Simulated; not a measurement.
Species: Yb IV. Configuration: [Xe] 4f13 (the NIST ground configuration). All-electron calculation, scalar-relativistic Kohn-Sham, r2SCAN, spin-polarised, spherical densities, finite nucleus; open shells are filled with parallel spins first (spin-orbit coupling, left out, can overturn this in heavy ions); meta-GGA in the generalised Kohn-Sham scheme; Fermi nuclear charge, rms radius 5.3108 fm. Program: a radial shooting solver on a logarithmic mesh with Libxc functionals.

Local quantities along the radius. ELF = 1/(1 + alpha^2) is the electron localisation function; alpha = (tau - tau_W)/tau_unif compares the Pauli kinetic energy density with that of the uniform gas (summed over spins). tau is taken from the large components.

```
   r/bohr * ELF (the largest magnitude, 0.999, reaches the edge; | marks zero)
 0.001716 |                                                      *
 0.002289 |                                                      *
 0.003078 |                                                      *
 0.004105 |                                                      *
 0.005475 |                                                      *
 0.007361 |                                                      *
 0.009818 |                                                     *
   0.0131 |                                                  *
  0.01747 |                                       *
  0.02348 |                      *
  0.03132 |                  *
  0.04177 |                             *
  0.05616 |                                        *
  0.07491 |                                   *
  0.09991 |                   *
   0.1343 |                         *
   0.1792 |                                       *
   0.2389 |                             *
   0.3213 |             *
   0.4285 |                                  *
   0.5715 |                                    *
   0.7684 |                     *
    1.025 |                     *
    1.367 |                                *
    1.838 |                          *
    2.451 |      *
    3.269 *
    4.395 *
```

On this mesh the ELF has minima near r = 0.027, 0.12, 0.32, 0.89 bohr, which separate the shells, and maxima near 0.056 (0.74), 0.18 (0.73), 0.49 (0.71), 1.4 (0.59).

The run behind this needed 0.35 s of wall time on one thread (processor not recorded).
